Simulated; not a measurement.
Reactions of `[OH][Y]([OH])[Cl]`.

Isolated molecules relaxed with PBE0-D4/def2-TZVP; ΔE leaves out vibrations. CCSD(T)/CBS adds triple-zeta CCSD(T) − MP2 to the extrapolated MP2 energy (def2 sets, frozen cores). This one scheme is used for every species. DFT in def2-TZVPP. Elements past krypton have def2 core potentials. For Br, Ga, Ge, Y outer-core shells are correlated without core-valence functions, which leaves a few kJ/mol of doubt a bond. Scalar relativity is left out up to krypton. Each species was taken in one conformer, which may not be the lowest.

| reaction | CCSD(T)/CBS(def2) (kJ/mol) |
| --- | --- |
| `[OH][Y]([OH])[Cl]` + CH₄ → `[CH3][Y]([OH])[OH]` + HCl | ? |
| `[OH][Y]([OH])[Cl]` + HCl → `[OH][Y]([Cl])[Cl]` + H₂O | ? |
| `[OH][Y]([OH])[Cl]` + H–F → `[OH][Y]([OH])[F]` + HCl | 12 |
| `[OH][Y]([OH])[Cl]` + `[CH3][GeH]([F])[SiH2]F` → `[CH3][Y]([OH])[OH]` + `F[SiH2][GeH]([F])[Cl]` | 184 |
| `[OH][Y]([OH])[Cl]` + dimethylamine → `C[N](C)[Y]([OH])[OH]` + HCl | ? |
| `[OH][Y]([OH])[Cl]` + CH₃OH → `C[O][Y]([OH])[OH]` + HCl | 64 |
| `[OH][Y]([OH])[Cl]` + `C[O][Ga]([OH])[Br]` → `C[O][Y]([OH])[OH]` + `[OH][Ga]([Cl])[Br]` | 7 |
| `[OH][Y]([OH])[Cl]` + H–F → `[OH][Y]([F])[Cl]` + H₂O | -51 |
| `[OH][Y]([OH])[Cl]` + `O[SiH2][SiH](Cl)Cl` → `[OH][Y]([OH])[OH]` + `Cl[SiH2][SiH](Cl)Cl` | 57 |
| `[OH][Y]([OH])[Cl]` + `O[SiH](F)O[SiH2]F` → `[OH][Y]([F])[Cl]` + `O[SiH](O)O[SiH2]F` | -7 |

Task: Fill in the missing values. (An estimate is asked.)

Result: The calculation gave: `[OH][Y]([OH])[Cl]` + CH₄ → `[CH3][Y]([OH])[OH]` + HCl: +267.9 kJ/mol; `[OH][Y]([OH])[Cl]` + HCl → `[OH][Y]([Cl])[Cl]` + H₂O: -57.4 kJ/mol; `[OH][Y]([OH])[Cl]` + dimethylamine → `C[N](C)[Y]([OH])[OH]` + HCl: +144.9 kJ/mol.

Largest T1 diagnostic: 0.014, for `[OH][Y]([OH])[F]`.

Wall times of runs on species here (2 to 14 atoms): PBE0-D4/def2-TZVPP single point (22 runs), 0.15 to 11 s each on 2 to 4 threads, plus one NVIDIA H100 GPU for one of the runs; PBE0-D4/def2-TZVP vibrational analysis (20 runs), 0.8 s to 9.2 min each on 2 to 4 threads, plus one NVIDIA H100 GPU for 2 of the runs. They ran on various AMD EPYC, Arm Neoverse and Intel Xeon processors (where recorded). Some hosts and some GPUs were shared with other jobs. The program was a development build.
